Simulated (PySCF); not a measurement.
Several compounds and their computed core spectra got separated.

Computed with PySCF, delta-SCF UKS SCAN, pcX-2 on the ionised atom, pcseg-1 elsewhere, spin-free X2C. Geometries: GFN2-xTB; isolated species, one conformer each.

Line lists (1s up to Mg, 2p3/2 beyond; areas count atoms within a level, one atom standing for each set equivalent by bonding):
1. C 1s: 290.79 (area 1), 290.79 (area 1), 290.83 (area 1), 290.94 (area 1), 292.05 (area 1) eV; Cl 2p3/2: 205.73 eV
2. C 1s: 293.98 eV; O 1s: 538.98 eV
3. C 1s: 291.16 (area 1), 293.74 (area 1), 296.34 (area 1) eV; F 1s: 693.58 (area 2), 693.67 (area 1) eV
4. C 1s: 291.14 (area 1), 295.93 (area 1) eV; F 1s: 694.26 eV
5. C 1s: 291.64 eV; N 1s: 404.34 eV; O 1s: 537.70 eV; Si 2p3/2: 107.17 (area 1), 107.29 (area 1) eV
6. C 1s: 290.00 (area 1), 290.51 (area 1), 291.90 (area 1) eV; F 1s: 691.86 eV; Si 2p3/2: 106.57 eV

Structures:
A. `C=C(F)C(F)F`
B. `C=C(F)F`
C. `C1OCOCO1`
D. `N([SiH2]O[SiH3])C`
E. `F[C@@H]1[Si@H](C)C1`
F. `C1CC12[C@@H](C2)Cl`

Q: Which list belongs to which compound?

A: 
- 1 = F: no other candidate has this set of levels. C 1s: 290.79 three-membered-ring carbon, 290.79 three-membered-ring carbon, 290.83 three-membered-ring carbon, 290.94 sp3 carbon at a ring junction, 292.05 sp3 C–Cl carbon; Cl 2p3/2: 205.73 alkyl chlorine.
- 2 = C: no other candidate has this set of levels. C 1s: 293.98 sp3 carbon bearing two oxygens (×3); O 1s: 538.98 cyclic ether oxygen (×3).
- 3 = A: no other candidate has these counts of sites. C 1s: 291.16 terminal =CH2 carbon, 293.74 vinylic C–F carbon, 296.34 CHF2 carbon; F 1s: 693.58 fluorine of a CF2 group (×2), 693.67 vinyl fluorine.
- 4 = B: no other candidate has these counts of sites. C 1s: 291.14 terminal =CH2 carbon, 295.93 =CF2 carbon; F 1s: 694.26 vinyl fluorine (×2).
- 5 = D: no other candidate has this set of levels. C 1s: 291.64 N-methyl carbon; N 1s: 404.34 silicon-bound nitrogen; O 1s: 537.70 siloxane oxygen; Si 2p3/2: 107.17 oxygen-bound silicon, 107.29 oxygen-bound silicon.
- 6 = E: no other candidate has this set of levels. C 1s: 290.00 sp3 carbon bound to silicon, 290.51 Si-methyl carbon, 291.90 sp3 C–F carbon; F 1s: 691.86 alkyl fluorine; Si 2p3/2: 106.57 SiH silicon.

Spin–orbit and ligand-field terms were added within each 2p shell after the spin-free SCF.

Run times: 6 timed runs behind this (inputs of 6 to 14 atoms) needed 5.5 to 66 s of wall time each (median 49 s), on one thread of Arm Neoverse N1 or Arm Neoverse V1 (where recorded). Some hosts were shared with other jobs, which can slow a run.
